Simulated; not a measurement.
Reactions of GeH$_{7}$NOSi, SMILES `N[SiH2][O][GeH3]`.

Program: an electronic-structure code. Geometries: PBE0-D4/def2-TZVP. ΔE: electronic, gas phase. CBS: MP2 limit from def2 TZ/QZ plus the TZ coupled-cluster correction, frozen cores. This one scheme is used for every species. No spin–orbit coupling; open shells (•) take unrestricted orbitals. For Ge outer-core shells are correlated without core-valence functions, which leaves a few kJ/mol of doubt a bond. Scalar relativity is left out up to krypton. Each species was taken in one conformer, which may not be the lowest.

| reaction | CCSD/CBS(def2) (kcal/mol) | MP2/CBS(def2) (kcal/mol) | CCSD(T)/CBS(def2) (kcal/mol) |
| --- | --- | --- | --- |
| `N[SiH2][O][GeH3]` + `F[SiH2]C(F)[SiH3]` → `N[SiH2]C(F)[SiH3]` + `F[SiH2][O][GeH3]` | -2.9 | -3.0 | -2.9 |
| `N[SiH2][O][GeH3]` + `C=N[SiH](N)O` → `C=[N][GeH3]` + `N[SiH2]O[SiH](N)O` | -11.6 | -12.0 | -12.1 |
| `N[SiH2][O][GeH3]` → `[GeH3]`• + `N[SiH2][O]`• | 109.2 | 120.6 | 111.6 |
| `N[SiH2][O][GeH3]` → `[OH][GeH3]` + `N[SiH]` | 67.0 | 70.9 | 66.8 |
| `N[SiH2][O][GeH3]` + CH₃NH₂ → `CN[SiH2]N` + `[OH][GeH3]` | 14.8 | 14.2 | 14.5 |
| `N[SiH2][O][GeH3]` + ethylmethylamine → `CN[CH2][GeH3]` + `CO[SiH2]N` | 28.2 | 28.8 | 27.9 |
| `N[SiH2][O][GeH3]` + `OCO` → `N[SiH2]OCO` + `[OH][GeH3]` | 5.1 | 4.8 | 4.9 |
| `N[SiH2][O][GeH3]` + `NCOC[SiH3]` → `NC[O][GeH3]` + `N[SiH2]OC[SiH3]` | 5.5 | 5.4 | 5.3 |
| `N[SiH2][O][GeH3]` + `C[Si](N)(Cl)Cl` → `N[SiH2][Si](N)(Cl)Cl` + `C[O][GeH3]` | 57.8 | 60.0 | 57.2 |
| `N[SiH2][O][GeH3]` + `F[SiH2]S[SiH3]` → `N[SiH2]S[SiH2]F` + `[SiH3][O][GeH3]` | 1.8 | 1.4 | 1.7 |

Largest T1 diagnostic: 0.018, for `N[SiH2][O]`•.

Wall times of runs on species here (4 to 14 atoms): PBE0-D4/def2-TZVP relaxation (27 runs), 2.2 s to 2.1 min each on 2 to 4 threads, plus one NVIDIA H100 GPU for 3 of the runs; PBE0-D4/def2-TZVP vibrational analysis (13 runs), 6.5 s to 8.5 min each on 2 to 4 threads. They ran on various AMD EPYC, Arm Neoverse and Intel Xeon processors (where recorded). Some hosts and some GPUs were shared, and the program was a development build.
